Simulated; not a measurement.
Values are calculated unless marked as measured or tabulated.
The einsteinium ion Es2+, 97 electrons, occupied as [Xe] 4f14 5d10 5f11 6s1.5 6p6 6d0.5 (fractional occupations, a model configuration). Code: a radial shooting solver on a logarithmic mesh with Libxc functionals. Model: Dirac Kohn-Sham, PW91, spin-unpolarised, spherical densities, point nucleus; open shells are shared between the two j in proportion to 2j + 1.

Normalised radial functions P(r) = r R(r) (large component), r in bohr:

```
   r/bohr * 6d5/2 (the largest magnitude, 0.667, reaches the edge; | marks zero)
0.0006963                             *
0.0009588                             *
  0.00132                             *
 0.001818                             *
 0.002504                             *
 0.003449                             *
 0.004749                             *
 0.006593                             *
 0.009079                             *
   0.0125                             *
  0.01722                             |*
  0.02371                             |*
  0.03265                             | *
  0.04497                             |  *
  0.06193                             |    *
  0.08528                             |    *
   0.1174                             |  *
   0.1617                           * |
   0.2227                      *      |
   0.3067                        *    |
   0.4224                             |   *
   0.5817                             |          *
   0.8011                             |      *
    1.112                     *       |
    1.531       *                     |
    2.109  *                          |
    2.904      *                      |
        4              *              |
    5.508                       *     |
    7.585                            *|
    10.45                             *
```

6d5/2: eigenvalue -13.662 eV, 3 radial nodes at r = 0.143, 0.374, 0.940 bohr, <r> = 2.68 bohr, 90 % of the charge inside 4.11 bohr.

Cost: the run behind this took 0.27 s (wall time) on one thread (processor not recorded).
